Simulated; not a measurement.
Species: Rb VIII. Configuration: [Ne] 3s2 3p5 3d10 4s2 4p1 (not the ground configuration).

All-electron calculation, scalar-relativistic Kohn-Sham, LDA (Slater exchange, Perdew-Wang correlation), spin-polarised, spherical densities, finite nucleus; open shells are filled with parallel spins first (spin-orbit coupling, left out, can overturn this in heavy ions); Fermi nuclear charge, rms radius 4.2036 fm. Program: a radial shooting solver on a logarithmic mesh with Libxc functionals.

Energy parts (eV):
total: -80417.319
kinetic: 82348.659
electron-nucleus: -190153.473
Hartree: 29909.361
exchange-correlation: -2521.867

Orbitals (lengths in bohr, moments of r in powers of bohr; r(max) is where P^2 peaks):
1s up: occ. 1; eigenvalue (eV) -15151.02; <1/r> 37.83; r(max) 0.02632
1s down: occ. 1; eigenvalue (eV) -15149.83; <1/r> 37.83; r(max) 0.02632
2s up: occ. 1; eigenvalue (eV) -2139.504; <1/r> 8.427; r(max) 0.1497
2s down: occ. 1; eigenvalue (eV) -2138.612; <1/r> 8.427; r(max) 0.1497
2p up: occ. 3; eigenvalue (eV) -1914.593; <1/r> 8.244; r(max) 0.1195
2p down: occ. 3; eigenvalue (eV) -1913.398; <1/r> 8.243; r(max) 0.1195
3s up: occ. 1; eigenvalue (eV) -423.9559; <1/r> 2.839; r(max) 0.4491
3s down: occ. 1; eigenvalue (eV) -421.7731; <1/r> 2.837; r(max) 0.4492
3p up: occ. 3; eigenvalue (eV) -351.2641; <1/r> 2.695; r(max) 0.4433
3p down: occ. 2; eigenvalue (eV) -349.0724; <1/r> 2.693; r(max) 0.4435
3d up: occ. 5; eigenvalue (eV) -230.5007; <1/r> 2.456; r(max) 0.3866
3d down: occ. 5; eigenvalue (eV) -228.4915; <1/r> 2.455; r(max) 0.3864
4s up: occ. 1; eigenvalue (eV) -132.0121; <1/r> 1.095; r(max) 1.150
4s down: occ. 1; eigenvalue (eV) -130.1043; <1/r> 1.094; r(max) 1.150
4p up: occ. 1; eigenvalue (eV) -111.4534; <1/r> 1.004; r(max) 1.232
4p down: occ. 0; eigenvalue (eV) -109.5914; <1/r> 1.002; r(max) 1.233

The highest occupied level is 4p up at -111.45 eV. The density falls to 0.001 e/bohr^3 at r = 2.56 bohr.

Run time: the run behind this took 0.2 s on one thread (processor not recorded).
